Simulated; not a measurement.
Reactions of `[CH3][Mg][Cl]`.

Calculated with an electronic-structure code (gas phase, PBE0-D4/def2-TZVP geometries, no zero-point term in ΔE). CCSD(T)/CBS adds triple-zeta CCSD(T) − MP2 to the extrapolated MP2 energy (def2 sets, frozen cores). This one scheme is used for every species, atoms too. Functionals use def2-TZVPP. No spin–orbit coupling; open shells (•) take unrestricted orbitals. Spin–orbit coupling would lower the free atoms: a little for Cl. Elements past krypton have def2 core potentials. Bonds to Mg, Zr are less sure, by a few kJ/mol each and by 10 to 20 or more in all where they break to atoms, as the def2 sets lack core-valence functions. One conformer a species, not always the lowest.

```csv
reaction,CCSD(T)/CBS(def2) (kJ/mol)
`[CH3][Mg][Cl]` → Cl• + `[CH3][Mg]`•,?
`[CH3][Mg][Cl]` + silanol → `[CH3][Mg][O][SiH3]` + HCl,?
`[CH3][Mg][Cl]` + `[OH][Zr]([OH])([F])[SH]` → `[CH3][Mg][F]` + `[OH][Zr]([OH])([SH])[Cl]`,?
`[CH3][Mg][Cl]` + H–F → `[F][Mg][Cl]` + CH₄,-185
`[CH3][Mg][Cl]` + `FC=C(F)F` → `[F][Mg][Cl]` + `C/C(F)=C\F`,-246
`[CH3][Mg][Cl]` + ethane → `C[CH2][Mg][Cl]` + CH₄,15
`[CH3][Mg][Cl]` + NH₃ → `[CH3][Mg][NH2]` + HCl,150
`[CH3][Mg][Cl]` + H₂ → `[CH3][MgH]` + HCl,194
`[CH3][Mg][Cl]` + CH₃SH → `C[S][Mg][Cl]` + CH₄,-125
`[CH3][Mg][Cl]` + H₂ → `[MgH][Cl]` + CH₄,-31
```

Task: Fill in the missing values. (Best estimate.)

Result: The calculation gave: `[CH3][Mg][Cl]` → Cl• + `[CH3][Mg]`•: +500.5 kJ/mol; `[CH3][Mg][Cl]` + silanol → `[CH3][Mg][O][SiH3]` + HCl: +40.6 kJ/mol; `[CH3][Mg][Cl]` + `[OH][Zr]([OH])([F])[SH]` → `[CH3][Mg][F]` + `[OH][Zr]([OH])([SH])[Cl]`: +30.2 kJ/mol.

Largest T1 diagnostic: 0.017, for `[OH][Zr]([OH])([F])[SH]`.

Wall times of runs on species here (2 to 10 atoms): PBE0-D4/def2-TZVPP single point (22 runs), 0.05 to 5.5 s each; PBE0-D4/def2-TZVP vibrational analysis (20 runs), 0.15 s to 2.8 min each. They ran on 2 to 4 threads of various AMD EPYC, Arm Neoverse and Intel Xeon processors (where recorded). Some hosts were shared, so the times are rough. The program was a development build.
